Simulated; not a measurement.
Reaction (ligand exchange at a B–C bond): `S=C=CBBr` + HCl → `ClBBr` + `C=C=S`

Computed with an electronic-structure code on PBE0-D4/def2-TZVP structures; ΔE is electronic, products minus reactants. CCSD(T)/CBS adds triple-zeta CCSD(T) − MP2 to the extrapolated MP2 energy (def2 sets, frozen cores). This one scheme is used for every species. Functionals use def2-TZVPP. HSE06 is defined as in plane-wave codes. For Br outer-core shells are correlated without core-valence functions, which leaves a few kJ/mol of doubt a bond. Scalar relativity is left out up to krypton. One conformer a species, not always the lowest.

```csv
species,HSE06 energy (Eh)
`S=C=CBBr`,-3074.08692
HCl,-460.65753
`ClBBr`,-3059.40349
`C=C=S`,-475.34830
```

Question: Work out ΔE.

Answer: ΔE = (-3059.40349) + (-475.34830) − (-3074.08692) − (-460.65753) = -0.00734 Eh = -19.3 kJ/mol. CCSD(T)/CBS gives -20.1 kJ/mol.

Question: What do rigid-rotor, harmonic-oscillator terms from PBE0-D4/def2-TZVP frequencies (298.15 K, 1 bar) make of the CCSD(T)/CBS value? (Best estimate.)

Answer: the program gave: ΔZPE = +4.8 kJ/mol, ΔH = -17.4 kJ/mol, ΔS = 15 J/(mol·K), ΔG = -21.9 kJ/mol.

Largest T1 diagnostic among the species: 0.017.

In def2-TZVPP, CCSD(T) changes the Hartree–Fock value by +8.8 kJ/mol (the triples alone add +2.7 kJ/mol) and MP2 changes it by +14.6 kJ/mol. The D4 term adds +3.4 kJ/mol with B3LYP and +2.2 kJ/mol with PBE0; it sums over pairs of atoms, weighted by their polarisabilities, and B3LYP, whose exchange is more repulsive, gets the larger term.

B3LYP here is the variant with VWN-RPA as its local correlation; programs differ in this.

Wall times of runs on species here (2 to 7 atoms): PBE0-D4/def2-TZVPP single point (4 runs), 0.2 to 2.7 s each; CCSD(T)/def2-TZVPP single point (4 runs), 0.25 to 89 s each; PBE0-D4/def2-TZVP relaxation (4 runs), 0.65 to 29 s each; PBE0-D4/def2-TZVP vibrational analysis (4 runs), 1.5 s to 1.7 min each. They ran on 2 to 4 threads of Arm Neoverse V1 (where recorded). Some hosts were shared with other jobs. The program was a development build.
